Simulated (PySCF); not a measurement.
Telling isomers of C$_{8}$H$_{12}$ apart by NMR

- geometry from PBE0-D3(BJ)/def2-SVP
- NMR shieldings at PBE0/pcSseg-1/GIAO
- code: PySCF 2.14
- no solvent model, one conformer, no relativistic terms, fast rotation and ring inversion assumed for equivalent nuclei

Shifts are taken against calculated references (same method and geometry level): 1H and 13C against TMS. Where no couplings were computed, multiplicities follow the n + 1 count of equivalent neighbours, and m marks all less simple cases (inequivalent or close neighbours, rings, F or P nearby). Shifts are as computed. Against solution values, carbons near 30 ppm lie about +2 ppm off and those near 130 ppm about +5 ppm. Of 1211 compounds with measured shifts, 218 miss one by over three times the rms of a fit or turn the order of signals round; such compounds aren't used in these exercises.

(1) Tabulate the signals of `C=C/C=C/C1CCC1`, `C1=C[C@H]2CC[C@@H]1CC2`, `C1=C\CC/C=C\CC/1`, `CC1=C[C@@H]2CC[C@H]1C2`, `CC#CCC1CCC1` and their relative energies.

(2) What is the quickest way to tell C=C/C=C/C1CCC1 from C1=C\CC/C=C\CC/1?

(3) What is the quickest way to tell C=C/C=C/C1CCC1 from CC1=C[C@@H]2CC[C@H]1C2?

(4) What is the quickest way to tell C1=C[C@H]2CC[C@@H]1CC2 from CC#CCC1CCC1?

## Answers

(1) 
```json
{"SMILES": "C=C/C=C/C1CCC1", "carbon types": "4×CH 4×CH2", "δC": "148.5, 145.6, 137.4, 123.4, 42.4, 31.7, 20.1", "δH": "6.35 (m, 1H), 6.07 (m, 1H), 5.70 (m, 1H), 5.34 (m, 1H), 5.26 (m, 1H), 2.64 (m, 1H), 1.97 (m, 2H), 1.80 (m, 1H), 1.77 (m, 2H), 1.59 (m, 1H)", "E rel. (kcal/mol)": "34.1"}
{"SMILES": "C1=C[C@H]2CC[C@@H]1CC2", "carbon types": "4×CH 4×CH2", "δC": "144.4, 32.5, 28.1", "δH": "6.56 (m, 2H), 2.26 (m, 2H), 1.37 (m, 4H), 1.12 (m, 4H)", "E rel. (kcal/mol)": "0.0"}
{"SMILES": "C1=C\\CC/C=C\\CC/1", "carbon types": "4×CH 4×CH2", "δC": "144.0, 32.1", "δH": "6.29 (m, 4H), 1.96 (m, 8H)", "E rel. (kcal/mol)": "23.7"}
{"SMILES": "CC1=C[C@@H]2CC[C@H]1C2", "carbon types": "1×C 3×CH 3×CH2 1×CH3", "δC": "155.2, 138.1, 51.2, 49.0, 45.2, 29.6, 26.6, 17.4", "δH": "5.82 (d, 1H), 2.54 (m, 1H), 2.31 (m, 1H), 1.82 (s, 3H), 1.64 (m, 1H), 1.54 (m, 1H), 1.27 (m, 1H), 0.99 (m, 1H), 0.96 (m, 1H), 0.85 (m, 1H)", "E rel. (kcal/mol)": "5.3"}
{"SMILES": "CC#CCC1CCC1", "carbon types": "2×C 1×CH 4×CH2 1×CH3", "δC": "83.3, 81.2, 37.3, 30.2, 28.7, 19.6, 4.7", "δH": "2.21 (m, 1H), 2.04 (d, 2H), 1.96 (m, 2H), 1.80 (s, 3H), 1.76 (m, 1H), 1.61 (m, 1H), 1.45 (m, 2H)", "E rel. (kcal/mol)": "46.6"}
```

Energies are electronic energies at PBE0/pcSseg-1 on these geometries, without zero-point or thermal terms, each for the one conformer computed, which needn't be the lowest.

(2) Count the carbon signals: 7 against 2. The first has a terminal =CH2 carbon at 123.4 ppm, the second an alkene CH at 144.0 ppm. Their most deshielded carbons lie at 148.5 and 144.0 ppm.

(3) Count the carbon signals: 7 against 8. The first has a terminal =CH2 carbon at 123.4 ppm, the second a fully substituted alkene carbon (C) at 155.2 ppm. Their most deshielded carbons lie at 148.5 and 155.2 ppm. In the proton spectra the most deshielded non-exchanging signals are 6.35 (m, 1H) and 5.82 (d, 1H).

(4) Count the carbon signals: 3 against 7. The first has an alkene CH at 144.4 ppm, the second an alkyne carbon (C) at 83.3 ppm. In the proton spectra the most deshielded non-exchanging signals are 6.56 (m, 2H) and 2.21 (m, 1H).

Timing: 5 timed runs behind this (PBE0/pcSseg-1 NMR shielding; inputs of 20 atoms) took 29 to 52 s of wall time each (median 46 s), on one thread (processor not recorded).
